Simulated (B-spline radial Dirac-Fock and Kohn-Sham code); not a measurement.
The computed values come from a radial B-spline solver: Dirac-Fock ΔSCF + Breit + QED. Free neutral atoms.

Question: Order these X-ray lines by photon energy, lowest first.
A. Lu Lβ3
B. Gd Lη
C. Tm Lα2
D. Lu Lα2
E. Os Lβ4
F. Th Lη

Answer: B (6044.3 eV), C (7135.0 eV), D (7604.1 eV), A (8849.0 eV), E (10177.7 eV), F (14501.2 eV).
